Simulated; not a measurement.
C₅H₁₄ClNO₂Zr, SMILES `C[O][Zr]([Cl])([NH]C(C)C)[O]C`, 24 atoms. Charge 0, multiplicity 1. Correlated methods include outer-core shells of Zr, which these sets cover unevenly. Zr: def2 effective core potential. All runs use 4 threads of an AMD EPYC 7R13 on a shared host and a share of an NVIDIA H100 80 GB. Correlated methods freeze the cores.

(1) How many basis functions does each run have, and how long does it take? RHF-MP2/def2-QZVPP energy; RHF-CCSD(T)/def2-TZVPP energy; RKS ωB97M-V/def2-SVP energy; RKS PBE0-D4/def2-QZVPP energy; RKS ωB97M-V/def2-QZVPP energy; RKS B3LYP-D4/def2-TZVPP energy and forces; RKS HSE06 (plane-wave form)-D4/def2-TZVPP energy; RKS PBE0-D4/def2-TZVP relaxation (38 steps); RKS PBE0-D4/def2-SVP energy; RKS B97M-V/def2-TZVPP energy; direct RPA on PBE orbitals/def2-TZVPP energy; RHF-CCSD(T)/def2-SVP energy. (Best estimate.)

## Answers

(1) The calculation gave: Other jobs shared the machine, so times are rough.

```tsv
level	job	functions	wall time	peak host memory (GiB)
RKS B97M-V/def2-TZVPP	energy	542	17 s	1.3
RKS PBE0-D4/def2-SVP	energy	231	18 s	0.88
RKS ωB97M-V/def2-SVP	energy	231	19 s	1.1
RKS HSE06 (plane-wave form)-D4/def2-TZVPP	energy	542	19 s	1.1
RKS B3LYP-D4/def2-TZVPP	energy and forces	542	21 s	1.2
RHF-CCSD(T)/def2-SVP	energy	231	21 s	0.83
RKS PBE0-D4/def2-QZVPP	energy	1027	32 s	1.6
RHF-MP2/def2-QZVPP	energy	1027	38 s	12
RKS ωB97M-V/def2-QZVPP	energy	1027	41 s	1.8
direct RPA on PBE orbitals/def2-TZVPP	energy	542	43 s	3
RKS PBE0-D4/def2-TZVP	relaxation (38 steps)	409	3.8 min	1.1
RHF-CCSD(T)/def2-TZVPP	energy	542	4.5 min	2.9
```

B3LYP here is the variant with VWN-RPA as its local correlation; programs differ in this.
